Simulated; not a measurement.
Valence configurations of the californium ion Cf2+ (all share [Rn]). Method: Dirac Kohn-Sham, PBE, spin-unpolarised, spherical densities, finite nucleus; open shells fill j = l - 1/2 first; Fermi nuclear charge, rms radius 5.84 fm (estimated from 0.836 A^(1/3) + 0.57 fm); computed with a radial shooting solver on a logarithmic mesh with Libxc functionals. Energies are relative to 5f10; eigenvalues in eV.

| valence | E (eV) | e(5f5/2) | e(5f7/2) | e(6d3/2) | e(7p1/2) | e(7p3/2) |
|---|---|---|---|---|---|---|
| 5f10 | 0.000 | -18.876 | -17.257 | - | - | - |
| 5f9.5 7p0.5 | 3.559 | -22.203 | -20.532 | - | -12.237 | - |
| 5f9.5 7s0.5 | 1.415 | -21.690 | -20.021 | - | - | - |
| 5f8 6d2 | 12.452 | -27.009 | -25.204 | -16.294 | - | - |
| 5f7.5 7p2.5 | 31.706 | -36.946 | -35.067 | - | -15.852 | -13.575 |
| 5f6.5 6d1 7p2.5 | 45.941 | -41.495 | -39.525 | -23.769 | -16.273 | -13.850 |
| 5f7 6d2 7p1 | 27.935 | -34.296 | -32.389 | -19.686 | -14.115 | - |
| 5f9 6d1 | 4.920 | -22.847 | -21.135 | -14.949 | - | - |
| 5f8.5 6d1.5 | 8.345 | -24.908 | -23.149 | -15.626 | - | - |
| 5f7.5 6d1 7p1.5 | 24.616 | -33.582 | -31.715 | -20.031 | -14.502 | - |

NIST lists [Rn] 5f10 as the ground configuration; this level of theory agrees among the configurations tried. The energies are those of spherical spin-averaged densities, not of single terms.

Cost: 10 timed runs behind this took 0.18 to 0.21 s of wall time each (median 0.2 s), on one thread (processor not recorded).
